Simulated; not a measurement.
Reactions of `FB(F)O[SiH3]`.

Gas-phase electronic energies from the program, PBE0-D4/def2-TZVP geometries. CCSD(T)/CBS adds triple-zeta CCSD(T) − MP2 to the extrapolated MP2 energy (def2 sets, frozen cores). This one scheme is used for every species. Functionals use def2-TZVPP. Elements past krypton have def2 core potentials. For Ge, I, Mg, Nb outer-core shells are correlated without core-valence functions, which leaves a few kJ/mol of doubt a bond. Scalar relativity is left out up to krypton. Each species was taken in one conformer, which may not be the lowest. Close contacts that the SMILES don't draw, and that count in the energies: H···Al 2.01 Å in `B[CH](B)[AlH2]`.

```csv
reaction,HF/CBS(def2) (kJ/mol),B2PLYP (kJ/mol),MP2/CBS(def2) (kJ/mol)
`FB(F)O[SiH3]` + `C[O][Nb]([NH2])(=[S])[Cl]` → `COB(F)O[SiH3]` + `[NH2][Nb]([F])(=[S])[Cl]`,-1,-2,4
`FB(F)O[SiH3]` + `CC(C)CO` → `OCB(F)O[SiH3]` + `CC(C)F`,170,166,179
`FB(F)O[SiH3]` + `CB(C)F` → `CB(F)[SiH3]` + `COB(F)F`,235,221,235
`FB(F)O[SiH3]` + `[CH3][Mg][OH]` → `[CH3][Mg][O][SiH3]` + `OB(F)F`,-37,-36,-37
`FB(F)O[SiH3]` + `[BH2][GeH2][CH3]` → `[BH2][GeH2][CH2][SiH3]` + `OB(F)F`,110,90,82
`FB(F)O[SiH3]` + `C[SiH3]` → `FB(F)C[SiH3]` + `O[SiH3]`,132,115,109
`FB(F)O[SiH3]` + `[CH3][Al]([OH])[OH]` → `[CH3][Al]([OH])[O][SiH3]` + `OB(F)F`,-29,-25,-24
`FB(F)O[SiH3]` + HI → `FB(F)I` + `O[SiH3]`,109,87,76
`FB(F)O[SiH3]` + `B[CH](B)[AlH2]` → `F[B](F)[AlH2]` + `BC(B)O[SiH3]`,322,336,359
`FB(F)O[SiH3]` + `O[SiH](F)F` → `OB(F)F` + `F[SiH](F)O[SiH3]`,-20,-16,-17
```

(1) Give the CCSD(T)/CBS values in the same order. (An estimate is asked.)

Largest T1 diagnostic: 0.023, for `[NH2][Nb]([F])(=[S])[Cl]`.

Results:

(1) The program gave: -1, 170, 222, -38, 82, 111, -24, 84, 344, -17 kJ/mol.

Wall times of runs on species here (2 to 15 atoms): PBE0-D4/def2-TZVPP single point (27 runs), 0.35 to 7.5 s each on 2 to 4 threads, plus one NVIDIA H100 GPU for one of the runs; PBE0-D4/def2-TZVP vibrational analysis (22 runs), 3.6 s to 3.4 min each on 2 to 4 threads, plus one NVIDIA H100 GPU for one of the runs. They ran on various AMD EPYC, Arm Neoverse and Intel Xeon processors (where recorded). Some hosts and some GPUs were shared, so the times are rough. The program was a development build.
